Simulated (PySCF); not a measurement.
Isomers of C3H8O3SSi.

All values: PBE0/pcSseg-1 (PySCF) at GFN2-xTB geometries, gas phase, one conformer each.

**Question.** Rank by HOMO–LUMO gap, highest first.
A. `[CH3:1][S@@:2](=[O:3])[CH2:4][C:5](=[O:6])[O:7][SiH3:8]` with C1–S2–C4–C5 60°, S2–C4–C5–O6 -113°, C4–C5–O7–Si8 -177°
B. `[CH3:1][C:2](=[O:3])[O:4][Si@@:5]([CH3:6])([OH:7])[SH:8]` with C1–C2–O4–Si5 -178°, C2–O4–Si5–C6 -86°, O4–Si5–O7–H -44°, O4–Si5–S8–H -152°
C. `[CH3:1][O:2][Si@@H:3]([O:4][CH:5]=[O:6])[S:7][CH3:8]` with C1–O2–Si3–O4 76°, O2–Si3–O4–C5 -58°, Si3–O4–C5–O6 -1°, O2–Si3–S7–C8 53°
D. `[CH3:1][O:2][CH2:3][O:4][C:5](=[S:6])[O:7][SiH3:8]` with C1–O2–C3–O4 -72°, O2–C3–O4–C5 -179°, C3–O4–C5–S6 -1°, O4–C5–O7–Si8 -2°
E. `[O:1]=[S:2](=[O:3])([OH:4])[CH:5]1[CH2:6][SiH2:7][CH2:8]1` with O1–S2–O4–H -125°, O1–S2–C5–C6 57°, S2–C5–C6–Si7 -91°, C5–C6–Si7–C8 -14°, C6–Si7–C8–C5 14°, S2–C5–C8–Si7 90°

**Answer.** E (8.69 eV), B (7.27 eV), C (6.73 eV), A (6.12 eV), D (5.78 eV).

**Question.** Rank by the lowest IAO charge on any atom, highest value first.
A. `[CH3:1][C:2](=[O:3])[O:4][Si@@:5]([CH3:6])([OH:7])[SH:8]` with C1–C2–O4–Si5 -178°, C2–O4–Si5–C6 -86°, O4–Si5–O7–H -44°, O4–Si5–S8–H -152°
B. `[CH3:1][S@@:2](=[O:3])[CH2:4][C:5](=[O:6])[O:7][SiH3:8]` with C1–S2–C4–C5 60°, S2–C4–C5–O6 -113°, C4–C5–O7–Si8 -177°
C. `[CH3:1][O:2][Si@@H:3]([O:4][CH:5]=[O:6])[S:7][CH3:8]` with C1–O2–Si3–O4 76°, O2–Si3–O4–C5 -58°, Si3–O4–C5–O6 -1°, O2–Si3–S7–C8 53°
D. `[CH3:1][O:2][CH2:3][O:4][C:5](=[S:6])[O:7][SiH3:8]` with C1–O2–C3–O4 -72°, O2–C3–O4–C5 -179°, C3–O4–C5–S6 -1°, O4–C5–O7–Si8 -2°

**Answer.** D (-0.531 e), C (-0.642 e), A (-0.793 e), B (-0.889 e).

**Question.** Rank by the highest IAO charge on any atom, lowest value first.
A. `[O:1]=[S:2](=[O:3])([OH:4])[CH:5]1[CH2:6][SiH2:7][CH2:8]1` with O1–S2–O4–H -125°, O1–S2–C5–C6 57°, S2–C5–C6–Si7 -91°, C5–C6–Si7–C8 -14°, C6–Si7–C8–C5 14°, S2–C5–C8–Si7 90°
B. `[CH3:1][C:2](=[O:3])[O:4][Si@@:5]([CH3:6])([OH:7])[SH:8]` with C1–C2–O4–Si5 -178°, C2–O4–Si5–C6 -86°, O4–Si5–O7–H -44°, O4–Si5–S8–H -152°
C. `[CH3:1][O:2][Si@@H:3]([O:4][CH:5]=[O:6])[S:7][CH3:8]` with C1–O2–Si3–O4 76°, O2–Si3–O4–C5 -58°, Si3–O4–C5–O6 -1°, O2–Si3–S7–C8 53°
D. `[CH3:1][S@@:2](=[O:3])[CH2:4][C:5](=[O:6])[O:7][SiH3:8]` with C1–S2–C4–C5 60°, S2–C4–C5–O6 -113°, C4–C5–O7–Si8 -177°
E. `[CH3:1][O:2][CH2:3][O:4][C:5](=[S:6])[O:7][SiH3:8]` with C1–O2–C3–O4 -72°, O2–C3–O4–C5 -179°, C3–O4–C5–S6 -1°, O4–C5–O7–Si8 -2°

**Answer.** E (+0.855 e), D (+1.113 e), C (+1.220 e), B (+1.359 e), A (+2.139 e).

All values together:

| SMILES | μ (D) | HOMO (eV) | LUMO (eV) | lowest IAO charge (e) | highest IAO charge (e) | lowest Hirshfeld charge (e) | highest Hirshfeld charge (e) |
| --- | --- | --- | --- | --- | --- | --- | --- |
| COCOC(=S)O[SiH3] | 4.01 | -6.60 | -0.82 | -0.531 (O) | +0.855 (Si) | -0.213 (S) | +0.398 (Si) |
| CO[Si@@H](OC=O)SC | 1.53 | -7.02 | -0.29 | -0.642 (O) | +1.220 (Si) | -0.234 (O) | +0.426 (Si) |
| O=S(=O)(O)C1C[SiH2]C1 | 3.09 | -8.54 | 0.15 | -0.878 (O) | +2.139 (S) | -0.318 (O) | +0.565 (S) |
| C[S@@](=O)CC(=O)O[SiH3] | 3.11 | -6.98 | -0.86 | -0.889 (O) | +1.113 (S) | -0.360 (O) | +0.393 (Si) |
| CC(=O)O[Si@@](C)(O)S | 1.54 | -7.46 | -0.20 | -0.793 (O) | +1.359 (Si) | -0.312 (O) | +0.467 (Si) |

Conformers: `[CH3:1][O:2][CH2:3][O:4][C:5](=[S:6])[O:7][SiH3:8]` with C1–O2–C3–O4 -72°, O2–C3–O4–C5 -179°, C3–O4–C5–S6 -1°, O4–C5–O7–Si8 -2°; `[CH3:1][O:2][Si@@H:3]([O:4][CH:5]=[O:6])[S:7][CH3:8]` with C1–O2–Si3–O4 76°, O2–Si3–O4–C5 -58°, Si3–O4–C5–O6 -1°, O2–Si3–S7–C8 53°; `[O:1]=[S:2](=[O:3])([OH:4])[CH:5]1[CH2:6][SiH2:7][CH2:8]1` with O1–S2–O4–H -125°, O1–S2–C5–C6 57°, S2–C5–C6–Si7 -91°, C5–C6–Si7–C8 -14°, C6–Si7–C8–C5 14°, S2–C5–C8–Si7 90°; `[CH3:1][S@@:2](=[O:3])[CH2:4][C:5](=[O:6])[O:7][SiH3:8]` with C1–S2–C4–C5 60°, S2–C4–C5–O6 -113°, C4–C5–O7–Si8 -177°; `[CH3:1][C:2](=[O:3])[O:4][Si@@:5]([CH3:6])([OH:7])[SH:8]` with C1–C2–O4–Si5 -178°, C2–O4–Si5–C6 -86°, O4–Si5–O7–H -44°, O4–Si5–S8–H -152°.

Run times: 5 timed runs behind this (PBE0/pcSseg-1 NMR shielding; inputs of 16 atoms) took 25 to 56 s of wall time each (median 52 s), on one thread of various Arm Neoverse and Intel Xeon processors. The hosts were shared, so the times are rough.
